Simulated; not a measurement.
A set of 12 reactions (ligand exchange), with CCSD(T)/CBS values in kJ/mol:

```json
{"reaction": "`N#[C][SnH2][Cl]` + `C[SeH]` → `C[Se][SnH2][Cl]` + `C#N`", "ΔE": "-66.7"}
{"reaction": "`[F][GaH][I]` + `O[SiH3]` → `[F][GaH][O][SiH3]` + HI", "ΔE": "51.8"}
{"reaction": "`C[NH][InH][CH3]` + HCl → `[CH3][InH][Cl]` + CH₃NH₂", "ΔE": "-114.6"}
{"reaction": "`O[Si]1(O)CO1` + HCl → `O[Si]1(Cl)CO1` + H₂O", "ΔE": "10.0"}
{"reaction": "`[SnH3][I]` + `[AlH2][SH]` → `[AlH2][S][SnH3]` + HI", "ΔE": "45.8"}
{"reaction": "`FCOBO[SiH3]` + H–F → `FBOCF` + `O[SiH3]`", "ΔE": "-4.4"}
{"reaction": "`[CH3][Ta](=[S])([Cl])[Cl]` + NH₃ → `[CH3][Ta]([NH2])(=[S])[Cl]` + HCl", "ΔE": "58.8"}
{"reaction": "`C[O][Al]([F])[O]C` + HBr → `C[O][Al]([F])[Br]` + CH₃OH", "ΔE": "-36.6"}
{"reaction": "`C=[C]([AlH2])BO` + `[OH][SnH3]` → `OB[O][SnH3]` + `C=[CH][AlH2]`", "ΔE": "-139.0"}
{"reaction": "`N#[C][SnH3]` + `CCS` → `CC[S][SnH3]` + `C#N`", "ΔE": "-30.3"}
{"reaction": "`O[Si](O)(O)[SeH]` + `CCS` → `CCS[Si](O)(O)O` + H₂Se", "ΔE": "-1.2"}
{"reaction": "`BN[SiH2]F` + HCl → `BN[SiH2]Cl` + H–F", "ΔE": "41.2"}
```

Computed with an electronic-structure code on PBE0-D4/def2-TZVP structures; ΔE is electronic, products minus reactants. CBS: MP2 limit from def2 TZ/QZ plus the TZ coupled-cluster correction, frozen cores. This one scheme is used for every species. Functionals use def2-TZVPP. B3LYP here is the variant with VWN-RPA as its local correlation; programs differ in this. def2 core potentials past Kr. For Br, Ga, I, In, Se, Sn, Ta outer-core shells are correlated without core-valence functions, which leaves a few kJ/mol of doubt a bond. Scalar relativity is left out up to krypton. One conformer a species, not always the lowest.

(1) Give the mean, mean absolute and largest difference (level minus CCSD(T)/CBS, kJ/mol) for: PBE-D4, PBE0-D4, B3LYP-D4, ωB97X-V, B2PLYP, r2SCAN, PBE0, B3LYP, HF/def2-TZVPP, SCS-MP2/def2-TZVPP, HF/def2-QZVPP, MP2/def2-QZVPP, HF/CBS(def2), MP2/CBS(def2). (An estimate is asked.)

The largest T1 diagnostic in the set is 0.020, for `[CH3][Ta]([NH2])(=[S])[Cl]` (customary mark 0.02).

CCSD(T)/CBS is a level of theory with its own doubt, and the functionals carry their triple-zeta basis error, so these figures describe this set and don't rank the functionals.

Results:

(1) Computed: 
```
             level  mean  mean absolute  largest
            PBE-D4  -1.1            3.8      8.8
           PBE0-D4  -1.1            3.8     -9.4
          B3LYP-D4  -0.2            2.7      7.9
           ωB97X-V   0.2            3.9      9.0
            B2PLYP   1.7            4.9     -8.7
            r2SCAN  -0.4            3.1     -9.9
              PBE0   0.1            5.1    -11.9
             B3LYP   2.0            6.2    -12.5
     HF/def2-TZVPP   1.6           11.8    -34.0
SCS-MP2/def2-TZVPP   1.9            4.8     12.2
     HF/def2-QZVPP   1.9           12.0    -33.5
    MP2/def2-QZVPP   0.5            1.7      9.0
      HF/CBS(def2)   2.0           12.1    -33.4
     MP2/CBS(def2)  -0.1            3.9      9.8
```

Wall times of runs on species here (2 to 15 atoms): PBE-D4/def2-TZVPP single point (40 runs), 0.2 to 43 s each on 2 to 4 threads, plus one NVIDIA H100 GPU for 2 of the runs; B3LYP-D4/def2-TZVPP single point (40 runs), 0.25 to 20 s each on 2 to 4 threads, plus one NVIDIA H100 GPU for 2 of the runs; wB97X-V/def2-TZVPP single point (40 runs), 0.4 to 21 s each on 2 to 4 threads, plus one NVIDIA H100 GPU for 2 of the runs; MP2/def2-QZVPP single point (29 runs), 4.3 to 36 s each on 2 to 4 threads, plus one NVIDIA H100 GPU for 2 of the runs; PBE0-D4/def2-TZVP relaxation (40 runs), 0.65 s to 1.9 min each on 2 to 4 threads, plus one NVIDIA H100 GPU for 3 of the runs; PBE0-D4/def2-TZVP vibrational analysis (37 runs), 0.8 s to 3.3 min each on 2 to 4 threads, plus one NVIDIA H100 GPU for 2 of the runs. They ran on various AMD EPYC, Arm Neoverse and Intel Xeon processors (where recorded). Some hosts and some GPUs were shared, and the program was a development build.
